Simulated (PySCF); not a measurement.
Bonds: Au1-N2 2.025 Å, Au1-S8 2.268 Å, N2-C3 1.154 Å, C3-C4 1.447 Å. C4 carries H5, H6, H7; S8 carries H9.

Geometry: PBE0-D3(BJ)/def2-SVP; GIAO shifts from PySCF 2.14, gas phase, scalar relativity only through the core potential, averaged over equivalent atoms.

At PBE0/pcSseg-1 (def2-TZVP on Au) (135 basis functions, 12 s wall time on 1 thread of an Arm Neoverse V1, shared host):
```csv
atoms,δ (ppm)
N2,223.5
C3,111.7
C4,1.3
H5/H6/H7,2.13
H9,-0.16
S8,-299.9
```

Referencing at the same level of theory: ¹⁵N (σ = 265.67 ppm) vs NH3; ¹³C (σ = 184.41 ppm), ¹H (σ = 31.27 ppm) against TMS; CS2 for ³³S (σ = 495.66 ppm).

**Question.** Estimate the result of repeating the calculation with KT2/pcSseg-1 (def2-TZVP on Au).

**Answer.** 
| atoms | δ at KT2/pcSseg-1 (def2-TZVP on Au) | change |
| --- | --- | --- |
| N2 | 204.5 | -19.0 |
| C3 | 98.3 | -13.4 |
| C4 | 1.9 | +0.6 |
| H5/H6/H7 | 2.14 | +0.01 |
| H9 | 0.13 | +0.29 |
| S8 | -245.9 | +54.0 |

Scale: ¹⁵N (σref 264.30) against NH3; ¹³C (σref 183.22) and ¹H (σref 31.18) vs TMS; CS2 for ³³S (σref 518.69) (reference shieldings calculated alike).

The largest change is at S8 (sulfur bonded to Au, H). Cost: 135 basis functions, 17 s wall time on 1 thread of an Arm Neoverse V1, shared host.

Au is described by an effective core potential, so it has no shielding of its own here; spin–orbit effects on the atoms bonded to it, which can be large, are absent, and the values of these neighbours are rough. Experimental scales use liquid or dissolved standards, which lie at an offset from isolated NH3 (liquid NH3: subtract about 20 ppm). Unscaled 15N shifts of sp2 nitrogen come out 20 to 40 ppm too high even then.
